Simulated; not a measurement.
The numbers below are computed, except where a source is named.
Neutral polonium, configuration [Xe] 4f13 5d9 6s2 6p6 (not the ground configuration). Code: a radial shooting solver on a logarithmic mesh with Libxc functionals. Model: Dirac Kohn-Sham, PBE, spin-unpolarised, spherical densities, finite nucleus; open shells are shared between the two j in proportion to 2j + 1; Fermi nuclear charge, rms radius 5.5628 fm.

Unscreened Slater integrals over Kohn-Sham orbitals (eV). Large and small components are both included.

F0(6p3/2,6p3/2): 9.3200
F2(6p3/2,6p3/2): 4.9832
F0(6p3/2,6p1/2): 9.9213
G2(6p3/2,6p1/2): 5.1153
F0(6p3/2,6s1/2): 10.570
G1(6p3/2,6s1/2): 6.0923
F0(6p3/2,5d5/2): 11.660
F2(6p3/2,5d5/2): 3.4673
G1(6p3/2,5d5/2): 1.0953
G3(6p3/2,5d5/2): 0.98907
F0(6p1/2,6p1/2): 10.688
F0(6p1/2,6s1/2): 11.552
G1(6p1/2,6s1/2): 7.6865
F0(6p1/2,5d5/2): 13.116
G3(6p1/2,5d5/2): 1.5707
F0(6s1/2,6s1/2): 12.713
F0(6s1/2,5d5/2): 15.077
G2(6s1/2,5d5/2): 2.8970
F0(5d5/2,5d5/2): 21.749
F2(5d5/2,5d5/2): 11.475
F4(5d5/2,5d5/2): 7.7398

Cost: the run behind this took 0.32 s on one thread (processor not recorded).
